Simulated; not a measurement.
Valence configurations of Th III (all share [Rn]). All-electron calculation, Dirac Kohn-Sham, PBE, spin-unpolarised, spherical densities, point nucleus; open shells fill j = l - 1/2 first. Program: a radial shooting solver on a logarithmic mesh with Libxc functionals. Energies are relative to 5f1 6d1; eigenvalues in eV.

[
 {"valence": "5f1 7s1", "E (eV)": "-0.119", "e(5f5/2)": "-15.257", "e(6d3/2)": "-", "e(7p1/2)": "-", "e(7s1/2)": "-15.030"},
 {"valence": "5f1 6d1", "E (eV)": "0.000", "e(5f5/2)": "-13.718", "e(6d3/2)": "-13.975", "e(7p1/2)": "-", "e(7s1/2)": "-"},
 {"valence": "5f0.5 6d1.5", "E (eV)": "0.076", "e(5f5/2)": "-15.115", "e(6d3/2)": "-14.540", "e(7p1/2)": "-", "e(7s1/2)": "-"},
 {"valence": "6d2", "E (eV)": "0.587", "e(5f5/2)": "-", "e(6d3/2)": "-15.119", "e(7p1/2)": "-", "e(7s1/2)": "-"},
 {"valence": "6d1 7s1", "E (eV)": "0.978", "e(5f5/2)": "-", "e(6d3/2)": "-16.249", "e(7p1/2)": "-", "e(7s1/2)": "-15.711"},
 {"valence": "5f2", "E (eV)": "0.989", "e(5f5/2)": "-11.263", "e(6d3/2)": "-", "e(7p1/2)": "-", "e(7s1/2)": "-"},
 {"valence": "5f0.5 6d1 7p0.5", "E (eV)": "1.972", "e(5f5/2)": "-16.329", "e(6d3/2)": "-15.406", "e(7p1/2)": "-11.464", "e(7s1/2)": "-"},
 {"valence": "5f1 7p1", "E (eV)": "3.592", "e(5f5/2)": "-16.086", "e(6d3/2)": "-", "e(7p1/2)": "-11.810", "e(7s1/2)": "-"},
 {"valence": "6d1 7p1", "E (eV)": "4.893", "e(5f5/2)": "-", "e(6d3/2)": "-16.876", "e(7p1/2)": "-12.265", "e(7s1/2)": "-"},
 {"valence": "7p2", "E (eV)": "9.797", "e(5f5/2)": "-", "e(6d3/2)": "-", "e(7p1/2)": "-13.370", "e(7s1/2)": "-"}
]

NIST lists [Rn] 5f1 6d1 as the ground configuration; this level of theory puts 5f1 7s1 lower, by 0.119 eV. The energies are those of spherical spin-averaged densities, not of single terms.

Cost: 10 timed runs behind this took 0.26 to 0.31 s of wall time each (median 0.29 s), on one thread of Arm Neoverse N1. The hosts were shared with other jobs, which can slow a run.
